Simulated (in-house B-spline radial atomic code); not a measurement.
How numerical settings move a run on Ts II (Ts+), [Rn] 5f14 6d10 7s2 7p4. Computed with a B-spline radial code for spherical atoms: Dirac-Hartree-Fock, average of configuration, Fermi nucleus of rms radius 6.1289 fm.

Command:
```bash
python run_scf.py task.json out
```
Settings of the sound reference run:
```
Z                117
electrons        116
configuration    [Rn] 5f14 6d10 7s2 7p4
hamiltonian      dirac
method           hf
spin_polarised   False
nucleus          fermi
rms_radius       6.128898
mass_number      294
atomic_mass      294.2108
speed_of_light   137.036
knot_spacing     0.22
spline_order     8
gauss_points     12
box_radius       35.29
max_iterations   70
damping          0.5
damped_steps     3
diis_vectors     10
tolerance        1e-08
start            Thomas-Fermi
```

Run time, properties included: 1.4 s on 1 thread of Intel(R) Xeon(R) 6975P-C, with other jobs on the host.

It converges in 10 iterations to -53491.906501 hartree, with 7p3/2 at -14.871 eV. The other runs change the listed settings, some to values that make no sense; their results aren't properties of the atom or ion. Radii are in bohr (the nuclear one in fm), a minus after a letter asks for a j subshell, and «unchanged» means within 1e-8 hartree. The run stops when the residual is below 10 × tolerance × max(1, Z/10), or a noise floor if that is larger, and the energy moves by less than 1e-8 × √|E| hartree; so very loose and very tight tolerances often act alike.

| changed settings | outcome |
| --- | --- |
| gauss_points = 16, box_radius = 17.64, max_iterations = 100, damping = 0 | converged in 9 iterations, energy unchanged, 7p3/2 level +1.2e-05 eV |
| spline_order = 7 | converged in 10 iterations, energy -1.91e-05 hartree from the reference |
| gauss_points = 16 | converged in 10 iterations, energy unchanged |
| gauss_points = 6 | converged in 10 iterations, energy +2.63e-06 hartree from the reference |
| electrons = 119, configuration = [Rn] 5f14 6d10 7s2 7p4 8s3, max_iterations = 75 | stopped with error: shell 8s holds at most 2 electrons |
| spline_order = 6 | converged in 10 iterations, energy +5.75e-05 hartree from the reference, 7p3/2 level +6.9e-07 eV |
| spline_order = 3 | converged in 10 iterations, energy +2.59e+00 hartree from the reference, 7p3/2 level +1.1e-02 eV |
| electrons = 117, configuration = [Rn] 5f14 6d10 7s2 7p4 2f1, max_iterations = 100 | stopped with error: there is no 2f shell |
| spline_order = 4 | converged in 10 iterations, energy +6.47e-02 hartree from the reference, 7p3/2 level +3.8e-04 eV |
| spline_order = 10 | converged in 10 iterations, energy +1.81e-05 hartree from the reference |
| spin_polarised = True | stopped with error: spin polarisation is not served with the Dirac Hamiltonian |
| max_iterations = 60, damped_steps = 1, start = bare nucleus | stopped with error: index 2 is out of bounds for axis 0 with size 2 |
| gauss_points = 3 | converged in 10 iterations, energy +4.47e-01 hartree from the reference, 7p3/2 level -3.3e-04 eV |
| damping = 0.8 | converged in 10 iterations, energy unchanged, 7p3/2 level -2.0e-06 eV |

Problem. What happens with box_radius = 10.59, max_iterations = 60, damped_steps = 0, start = bare nucleus?

Solution. Converged in 13 iterations, energy +1.84e-05 hartree from the reference, 7p3/2 level +9.3e-04 eV (the program warns: 7p3/2 reaches the box edge).

Problem. What happens with damping = 0.95?

Solution. Converged in 10 iterations, energy unchanged, 7p3/2 level -2.1e-06 eV.

Problem. What happens with spline_order = 5?

Solution. Converged in 10 iterations, energy +2.41e-03 hartree from the reference, 7p3/2 level +1.8e-05 eV.

Problem. What happens with damping = 0.2?

Solution. Converged in 9 iterations, energy unchanged, 7p3/2 level +1.1e-05 eV.
